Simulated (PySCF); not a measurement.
C4H9NO2.
Bonds: C1–C2, C2–C3, C3–C4, C4–N5, N5–O6 (double), N5–O7. Hydrogens: H8, H9, H10 on C1; H11, H12 on C2; H13, H14 on C3; H15, H16 on C4.

Method used: core-valence-separated Tamm–Dancoff BHandHLYP/aug-pcX-1 (pcseg-1 on H) in PySCF, non-relativistic, gas phase, PBE0-D3(BJ)/def2-SVP geometry. The energies are unshifted.

(1) What does the N 1s absorption edge look like?

(2) List the carbon K-edge absorption lines.

(3) Give energies, oscillator strengths and core holes at the O K edge.

Answers

(1) 
| E (eV) | f | core hole on | main final orbital | polarisation |
| --- | --- | --- | --- | --- |
| 400.19 | 0.0780 | N5 | LUMO (91 %) | normal to the local trigonal plane |
| 407.64 | 0.0389 | N5 | spread | in the local trigonal plane |
| 407.80 | 0.0053 | N5 | LUMO+1 (51 %) | in the local trigonal plane |
| 408.58 | 0.0004 | N5 | LUMO+2 (67 %) | – |
| 408.72 | 0.0004 | N5 | LUMO+4 (49 %) | – |
| 408.85 | 0.0001 | N5 | LUMO+3 (58 %) | – |

The first line with a tenth or more of the strongest one's intensity is at 400.19 eV (f = 0.078), with the hole on N5 (nitro nitrogen), polarised normal to the local trigonal plane: a 1s→π* resonance. It is also the strongest listed.

(2) 
```
E (eV)       f  core hole on  main final orbital
285.02  0.0084            C3         LUMO (95 %)
285.20  0.0010            C1         LUMO (98 %)
285.23  0.0004            C2         LUMO (99 %)
285.30  0.0010            C4         LUMO (98 %)
285.35  0.0088            C1       LUMO+1 (53 %)
285.69  0.0161            C2       LUMO+1 (42 %)
285.92  0.0211            C3       LUMO+1 (64 %)
286.04  0.0271            C1              spread
286.27  0.0164            C1       LUMO+2 (42 %)
286.47  0.0274            C2       LUMO+4 (35 %)
286.61  0.0277            C3              spread
286.71  0.0091            C1              spread
286.81  0.0027            C2       LUMO+2 (38 %)
286.89  0.0605            C4              spread
287.06  0.0051            C2       LUMO+3 (60 %)
287.13  0.0089            C1              spread
287.28  0.0049            C3       LUMO+2 (50 %)
287.30  0.0052            C1              spread
287.35  0.0196            C4       LUMO+1 (41 %)
```

The first line with a tenth or more of the strongest one's intensity is at 285.02 eV (f = 0.008), with the hole on C3 (chain CH2 carbon). The strongest listed is at 286.89 eV (f = 0.060; C4).

(3) 
```json
{"E (eV)": "528.89", "f": "0.0442", "core hole on": "O6", "main final orbital": "LUMO (90 %)", "polarisation": "normal to the local trigonal plane"}
{"E (eV)": "528.93", "f": "0.0420", "core hole on": "O7", "main final orbital": "LUMO (90 %)", "polarisation": "–"}
{"E (eV)": "534.80", "f": "0.0004", "core hole on": "O7", "main final orbital": "LUMO+1 (44 %)", "polarisation": "–"}
{"E (eV)": "534.87", "f": "0.0003", "core hole on": "O6", "main final orbital": "LUMO+1 (42 %)", "polarisation": "–"}
{"E (eV)": "535.58", "f": "0.0032", "core hole on": "O7", "main final orbital": "LUMO+2 (72 %)", "polarisation": "–"}
{"E (eV)": "535.68", "f": "0.0136", "core hole on": "O6", "main final orbital": "LUMO+2/LUMO+3 (2 roots, f summed)", "polarisation": "in the local trigonal plane"}
{"E (eV)": "535.73", "f": "0.0027", "core hole on": "O7", "main final orbital": "LUMO+4 (36 %)", "polarisation": "–"}
{"E (eV)": "535.85", "f": "0.0022", "core hole on": "O6", "main final orbital": "LUMO+1 (43 %)", "polarisation": "mixed"}
{"E (eV)": "535.89", "f": "0.0086", "core hole on": "O7", "main final orbital": "spread", "polarisation": "–"}
{"E (eV)": "536.17", "f": "0.0101", "core hole on": "O7", "main final orbital": "spread", "polarisation": "–"}
```

The first line with a tenth or more of the strongest one's intensity is at 528.89 eV (f = 0.044), with the hole on O6 (nitro oxygen), polarised normal to the local trigonal plane: a 1s→π* resonance. It is also the strongest listed.

Roots within 0.03 eV whose holes lie on the same, on equivalent or on shared atoms are summed into one line, and the highest roots are left out, as the search may have cut off their partners. Final orbitals are the ground state's empty Kohn–Sham orbitals. A dash: too weak, shared between unlike atoms, or no plane or axis to refer to.

Question: What is the summed oscillator strength of the listed N K lines, and their intensity-weighted mean energy?

Answer: Σf = 0.123 over 6 lines from 400.19 to 408.85 eV; the weighted mean is 402.93 eV. The strongest line holds 63 % of the sum.

Only the lowest roots of each edge were sought.

The values belong to the conformer `[CH3:1][CH2:2][CH2:3][CH2:4][N+:5](=[O:6])[O-:7]`: C1–C2–C3–C4 57°, C2–C3–C4–N5 59°, C3–C4–N5–O6 -107°.

Time and hardware: the PySCF run behind this (16 atoms in its input) needed 31 s on one thread of Arm Neoverse V1, with a peak memory of 1 GiB. The host was shared with other jobs, which can slow a run.
